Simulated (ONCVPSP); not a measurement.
Hardness and transferability of assorted potentials

Generated with ld1.x 7.5 (TM, RRKJ, ultrasoft, PAW), atompaw 4.2 or ONCVPSP 4.0.1. The cutoff is in Ry: for ld1.x and atompaw files where the sum of valence levels is converged to 10 mRy in a Bessel basis, for ONCV files where the hardest occupied wave has 1 mHa per electron of residual kinetic energy. The error is the largest all-electron minus pseudo excitation energy over each file’s own test configurations (ionisations up to +4, promotions, holes and added fractions of an electron), all of which were solved. The labels leave out finer settings (local radius, basis sizes, second energies), which also bear on the numbers. Spin-polarised tests are not counted. The rows are a selection from randomly drawn settings: files with unsolved tests, undetermined cutoffs or missed reference levels are left out.

A true bound ghost makes a file unfit for plane-wave use even where its test errors are small: the radial tests pick states by their node count and pass the ghost by.

```tsv
element	potential	cutoff (Ry)	largest error (meV)	bound ghosts
F	ONCV, PBE, scalar-relativistic, rc 0.80/1.25/0.95 (spd), local smoothed, core correction yes, reference 2s2 2p5, qcut 8.1/12.8/9.8, projectors 2/2/2	268	+427	none
Cu	ONCV, PBE, fully relativistic, rc 1.10/0.85/1.45 (spd), local smoothed, core correction no, reference 3s2 3p6 3d8, qcut 12.4/15.9/10.4, projectors 2/3/3	146	+192	none
Ga	ONCV, PBEsol, scalar-relativistic, rc 0.95/0.60/1.20 (spd), local smoothed, core correction no, reference 3s2 3p6 3d10 4s2, qcut 15.7/13.4/15.6, projectors 2/3/2	204	+1.2	p
Te	ONCV, PBE, scalar-relativistic, rc 1.10/1.35/1.15 (spd), local smoothed, core correction yes, reference 4s2 4p6 4d10 5s2 5p4, qcut 11.9/11.5/15.8, projectors 2/2/2	118	-14	none
W	ONCV, LDA (Perdew-Wang 92), scalar-relativistic, rc 1.55/2.05/2.20/0.60 (spdf), local smoothed, core correction yes, reference 4f14 5s2 5p6 5d4 6s2, qcut 8.8/6.5/7.1/28.2, projectors 2/1/2/2	676	-9.7	s, p, d
Th	ONCV, PBE, scalar-relativistic, rc 2.95/2.40/4.00/4.00 (spdf), local smoothed, core correction yes, reference 6s2 6p6 6d2 7s2, qcut 3.9/6.2/3.5/2.9, projectors 2/2/2/1	24	-85	d
Am	ONCV, LDA (Perdew-Zunger), scalar-relativistic, rc 2.25/2.30/2.00/1.65 (spdf), local smoothed, core correction yes, reference 5f7 6s2 6p6 7s1.5, qcut 6.5/6.6/4.3/10.9, projectors 2/2/3/2	89	-11	s
```

**Question.** Fill in the row for Sm: ONCV, PBE, scalar-relativistic, rc 2.20/1.90/3.15 (spd), local smoothed, core correction yes, reference 5s2 5p6 5d1 6s2, qcut 5.1/6.1/5.1, projectors 2/3/2.

**Answer.** cutoff 28 Ry, largest error -159 meV, bound ghosts: none.

Cost: 8 timed runs behind this needed 3 to 10 s of wall time each (median 5.4 s), on one thread (processor not recorded).
